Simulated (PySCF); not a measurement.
mer-MnCl3(PH3)3 (quintet state).
Bonds: Mn1–Cl2, Mn1–Cl3, Mn1–Cl4, Mn1–P5, Mn1–P9, Mn1–P13. Hydrogens: H6, H7, H8 on P5; H10, H11, H12 on P9; H14, H15, H16 on P13.

Identity: mer-MnCl3(PH3)3, `[PH3]->[Mn](<-[PH3])(<-[PH3])([Cl])([Cl])[Cl]` [quintet].

Method used: UKS PBE0, IGLO-III on Cl P, def2-TZVP with uncontracted s and p shells and three added tight s functions on Mn, pcH-1 on H, non-relativistic, mean-field spin-orbit, GIAO in PySCF. Spin–spin part from the singly occupied natural orbitals, spin–orbit part to second order with van Wüllen's prefactor; DFT values of D for metal centres are rough and can miss the sign. Geometry: PBE0-D3(BJ)/def2-SVP; no solvent, vibrations or thermal averaging. No stability test was run, so a lower SCF solution isn't excluded.

What zero-field splitting does the calculation give?

D = -1.659 cm⁻¹ and E = -0.104 cm⁻¹, with E given the sign of D (E/D = 0.06; 0 is axial, 1/3 the rhombic limit). Diagonalised alone, the spin–spin tensor gives D = -0.418, E = -0.008 and the spin–orbit tensor D = -1.241, E = -0.097 cm⁻¹; in size the spin–orbit D is 3 times the other. The largest Mulliken spin populations are on Mn1 (+4.04) and P5 (-0.11). No atom but Mn1 exceeds +0.15. The positive populations add up to 4.15 and the negative ones to -0.15, together 2S = 4.

Express D in other units.

D = -49.74 GHz = -1773 mT (with g_iso = 2.0038) = -2.387 K = -205.7 μeV.

How are the Ms levels ordered at zero field if E is neglected?

E(Ms) = D[Ms² − S(S+1)/3], so Ms = 0 at +3.318, Ms = ±1 at +1.659, Ms = ±2 at -3.318 cm⁻¹; the largest |Ms| lies lowest because D is negative.

In the same approximation, how are the levels filled at 77 K?

kT = 53.52 cm⁻¹; counting both members of each ± pair, |Ms| = 0 holds 18.8 %, |Ms| = 1 holds 38.7 %, |Ms| = 2 holds 42.5 %.

Natural occupations around the open shell: 1.951, 1.000, 1.000, 1.000, 1.000, 0.049. The unrestricted determinant has ⟨S²⟩ = 6.1057 (exact 6.0000), so spin contamination is small.

The run took 25 min wall (grids of density and orbitals included) on Arm Neoverse V2, one thread, no GPU, shared host with 32 logical CPUs at a one-minute load of 17, and the process peaked at 1.8 GiB of memory.
